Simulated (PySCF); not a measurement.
ClH5O2Si2. Atoms are numbered in the order given.

```xyz
10

O     -1.4661     1.3228    -0.1607
Si    -1.2957    -0.2518     0.3389
O     -1.6206    -1.3767    -0.8411
Si     0.9867    -0.5246     0.7915
Cl     1.8557     0.7879    -0.5976
H     -0.7165     1.6570    -0.6702
H     -2.2250    -0.4022     1.4923
H     -2.5206    -1.4066    -1.1821
H      1.5487    -1.8851     0.5587
H      1.3869    -0.0572     2.1515
```

Geometry optimised at PBE0-D3(BJ)/def2-SVP. The structure was generated by enumeration, and PubChem lists no compound with its InChIKey, so it may never have been made. The values are those of a single conformer.

The numbers are results of PBE/def2-TZVP (PySCF), not measurements.

ESP charges are fitted to the potential on shells at 1.4 to 2.0 van der Waals radii. Atomic charges (e):

```csv
atom,ESP fit,IAO,Löwdin,Mulliken,meta-Löwdin
O1,___,-0.77,-0.10,-0.46,-0.72
Si2,0.62,1.03,-0.12,0.42,0.93
O3,___,-0.78,-0.11,-0.46,-0.73
Si4,0.00,0.43,-0.10,0.19,0.35
Cl5,___,-0.32,0.18,-0.25,-0.30
H6,___,0.36,0.17,0.31,0.35
H7,-0.09,-0.15,-0.04,-0.05,-0.11
H8,___,0.37,0.17,0.31,0.35
H9,0.04,-0.09,-0.03,0.00,-0.06
H10,0.00,-0.09,-0.03,-0.01,-0.06
```

Q: Fill in the missing entries. (The exact figures need the calculation; the answer reports its results.)

A: 
- O1, ESP fit: -0.61
- O3, ESP fit: -0.66
- Cl5, ESP fit: -0.13
- H6, ESP fit: 0.39
- H8, ESP fit: 0.44

Computed Mayer and Wiberg (Löwdin basis) orders of the bonds:
| bond | Mayer | Wiberg |
|---|---|---|
| O1–Si2 | 1.25 | 1.71 |
| Si2–O3 | 1.25 | 1.71 |
| Si2–Si4 | 0.89 | 1.06 |
| Si4–Cl5 | 1.09 | 1.76 |
| O1–H6 | 0.86 | 1.00 |
| Si2–H7 | 0.90 | 0.91 |
| O3–H8 | 0.88 | 1.02 |
| Si4–H9 | 0.92 | 0.95 |
| Si4–H10 | 0.92 | 0.95 |
